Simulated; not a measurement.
The structure below was handed to an optimiser as a first guess. TiH3Cl, start shape: square pyramidal with the centre at the apex.

```xyz
5

Ti    -0.1302     0.0000     0.7139
Cl     2.2718     0.0000    -0.4061
H     -0.1302     1.7511    -0.1026
H     -1.8813     0.0000    -0.1026
H     -0.1302    -1.7511    -0.1026
```
Charge 0, spin multiplicity 1.

**Question.** Does this structure survive relaxation with PBE/def2-TZVP, restricted as run, and what comes out?

**Answer.** After 20 energy evaluations the energy has fallen by 63.0 kcal/mol and the intended bonds are there, in a shape that is tetrahedral. The end point (C3v): minimum.

Final distances Ti1–Cl2 2.168 Å, Ti1–H3 1.706 Å, Ti1–H4 1.706 Å, Ti1–H5 1.706 Å; angles at Ti1 108, 108, 108, 111, 111, 111°.

Bonds are judged by distance (1.2 times the sum of covalent radii, 1.32 for bridging hydrogen, 1.5 where pieces are held stiffly; atoms across a flat four-ring of two O, N, S or halogen bridges, and doubly bridged s-block atoms, are not joined).
